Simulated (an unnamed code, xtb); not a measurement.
**Two structures of CH3BFNa**

Structure a: a singlet given by its coordinates. Structure b: `C[B](F)[Na]`, a singlet. Both are isolated molecules in the gas phase, relaxed with PBE0-D3(BJ)/def2-SVP.

a (Å):

```
atom    x (Å)    y (Å)    z (Å)
   C   1.1957  -0.2405   0.2427
   B  -0.0377   0.4971   0.4167
   F   2.4324   0.4394  -0.0166
  Na   1.2450   1.4184  -1.5371
   H  -1.0882  -0.0743   0.6075
   H  -0.0349   1.7320   0.3460
   H   1.4199  -1.3075   0.3221
```

Close contacts (Å): C1–B2 1.45, C1–F3 1.43, C1–Na4 2.43, B2–Na4 2.51, F3–Na4 2.16, C1–H7 1.09, B2–H5 1.21, B2–H6 1.24, Na4–H6 2.30.

b (Å):

```yaml
atoms:
  - { symbol: C, position_ang: [0.6417, 0.5559, 0.8367] }
  - { symbol: B, position_ang: [0.9113, 0.3325, -0.7044] }
  - { symbol: F, position_ang: [1.1871, 1.4523, -1.3941] }
  - { symbol: Na, position_ang: [0.7709, -1.8732, -1.9436] }
  - { symbol: H, position_ang: [1.0116, -0.2741, 1.4574] }
  - { symbol: H, position_ang: [1.0263, 1.5180, 1.2207] }
  - { symbol: H, position_ang: [-0.4595, 0.5579, 0.9553] }
```

Task: Estimate E(b) − E(a) at the level CCSD(T)/def2-TZVP.

Result: Calculated at CCSD(T)/def2-TZVP: E(b) − E(a) = −17.0 kcal/mol, so structure b lies lower.

How the difference moves with the method:

```
               level              geometry  E(b) − E(a) (kcal/mol)  departure from the last row (kcal/mol)  job, with rough time for the two
PBE0-D3(BJ)/def2-SVP  PBE0-D3(BJ)/def2-SVP                     −18.5                                    −1.5             optimisation, 2.9 min
        HF/def2-TZVP  PBE0-D3(BJ)/def2-SVP                     −21.8                                    −4.8           part of the CCSD(T) run
       MP2/def2-TZVP  PBE0-D3(BJ)/def2-SVP                     −17.3                                    −0.3           part of the CCSD(T) run
   CCSD(T)/def2-TZVP  PBE0-D3(BJ)/def2-SVP                     −17.0                                                     single point, 2.4 min
```

None of the levels shown reverses the order. The largest departure from CCSD(T)/def2-TZVP is that of HF/def2-TZVP, 4.8 kcal/mol. Levels run at GFN2-xTB geometries aren't shown.

With harmonic frequencies from PBE0-D3(BJ)/def2-SVP (ideal gas, rigid rotor, one conformer each, 298.15 K, 1 atm): on the last row, ΔE + ΔZPE = −15.4, ΔH = −14.9, ΔG = −16.8 kcal/mol.

The correlated steps freeze 4 core orbitals; the last core shell of Na is correlated, in a basis made for valence electrons. Codes used: unnamed code; the last row on 1 thread of Intel(R) Xeon(R) Processor @ 2.50GHz (Skylake/Cascade Lake) on a shared host.
